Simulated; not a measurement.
A set of 12 reactions (ligand exchange), with CCSD(T)/CBS values in kJ/mol:

| reaction | ΔE |
| --- | --- |
| `O[P]([AlH2])[SiH3]` + `N[SiH3]` → `[AlH2][NH][SiH3]` + `OP[SiH3]` | -65.8 |
| `OB([SiH3])N[SiH3]` + `[OH][Ga]([Cl])[Cl]` → `[SiH3][O][Ga]([Cl])[Cl]` + `OBN[SiH3]` | -120.3 |
| `[F][Ge]([F])([F])[GeH3]` + `N[SiH2]S` → `N[SiH2][S][GeH3]` + `[F][GeH]([F])[F]` | -13.8 |
| `C=[C](C)[AlH][CH3]` + `[NH2][AlH2]` → `[CH3][AlH][NH][AlH2]` + `C=CC` | -98.9 |
| `OBOBF` + CH₃SH → `CSBO` + `OBF` | 36.7 |
| `C[SiH]1[SiH2]B1[SiH3]` + `CB1CN1` → `CB1CN1[SiH3]` + `C[SiH]1B[SiH2]1` | -51.8 |
| `C=N[SiH](N)[SiH3]` + `[OH][In]([OH])[Cl]` → `[OH][In]([Cl])[O][SiH3]` + `C=N[SiH2]N` | -104.5 |
| `FC[CH](F)[SnH3]` + `N=CS` → `N=C[S][SnH3]` + `FCCF` | -92.4 |
| `O[SiH2][GeH3]` + `N=C=S` → `S=C=[N][GeH3]` + `O[SiH3]` | -39.0 |
| `CO[SiH](F)S` + NH₃ → `CO[SiH](N)F` + H₂S | -10.3 |
| `[CH3][SnH]([F])[SiH2]F` + `BCS` → `BCS[SiH2]F` + `[CH3][SnH2][F]` | -55.3 |
| `[F][Zn][CH2]S` + `OB(O)O` → `OB(O)[O][Zn][F]` + CH₃SH | -43.4 |

Calculated with an electronic-structure code (gas phase, PBE0-D4/def2-TZVP geometries, no zero-point term in ΔE). CBS: MP2 limit from def2 TZ/QZ plus the TZ coupled-cluster correction, frozen cores. This one scheme is used for every species. DFT in def2-TZVPP. B3LYP here is the variant with VWN-RPA as its local correlation; programs differ in this. def2 core potentials past Kr. For Ga, Ge, In, Sn outer-core shells are correlated without core-valence functions, which leaves a few kJ/mol of doubt a bond. Scalar relativity is left out up to krypton. Each species was taken in one conformer, which may not be the lowest.

(1) Give the mean, mean absolute and largest difference (level minus CCSD(T)/CBS, kJ/mol) for: r2SCAN-D4, PBE0-D4, B3LYP-D4, ωB97X-V, ωB97M-V, B2PLYP, PBE, r2SCAN, PBE0, B3LYP, CCSD(T)/def2-TZVPP, HF/def2-QZVPP, MP2/def2-QZVPP, HF/CBS(def2). (Estimate.)

The largest T1 diagnostic in the set is 0.019, for `N=C=S` (customary mark 0.02).

CCSD(T)/CBS is a level of theory with its own doubt, and the functionals carry their triple-zeta basis error, so these figures describe this set and don't rank the functionals.

## Answers

(1) The calculation gave: 
| level | mean | mean absolute | largest |
| --- | --- | --- | --- |
| r2SCAN-D4 | 3.6 | 4.6 | 10.9 |
| PBE0-D4 | 7.9 | 9.3 | 22.0 |
| B3LYP-D4 | 2.6 | 3.3 | 8.0 |
| ωB97X-V | 1.3 | 1.8 | 5.2 |
| ωB97M-V | 0.9 | 2.3 | 6.7 |
| B2PLYP | -1.3 | 2.8 | -5.0 |
| PBE | 12.6 | 14.4 | 31.2 |
| r2SCAN | 3.5 | 4.5 | 10.8 |
| PBE0 | 7.6 | 8.8 | 19.9 |
| B3LYP | 2.1 | 4.1 | 12.5 |
| CCSD(T)/def2-TZVPP | -1.2 | 1.9 | -4.7 |
| HF/def2-QZVPP | -14.8 | 19.2 | -34.3 |
| MP2/def2-QZVPP | -3.9 | 4.5 | -10.6 |
| HF/CBS(def2) | -14.9 | 19.3 | -34.6 |

Wall-clock times of runs on species here (3 to 14 atoms): PBE0-D4/def2-TZVPP single point (47 runs), 0.25 to 11 s each on 2 to 4 threads; r2SCAN-D4/def2-TZVPP single point (47 runs), 0.45 to 14 s each on 2 to 4 threads; B97M-V/def2-TZVPP single point (36 runs), 0.55 to 20 s each on 2 to 4 threads; MP2/def2-QZVPP single point (34 runs), 3.1 to 70 s each on 2 to 4 threads, plus one NVIDIA H100 GPU for one of the runs; PBE0-D4/def2-TZVP relaxation (47 runs), 0.6 s to 3.9 min each on 2 to 4 threads, plus one NVIDIA H100 GPU for one of the runs; PBE0-D4/def2-TZVP vibrational analysis (36 runs), 2.9 s to 6.4 min each on 2 to 4 threads. They ran on various AMD EPYC, Arm Neoverse and Intel Xeon processors (where recorded). Some hosts and some GPUs were shared, and the program was a development build.
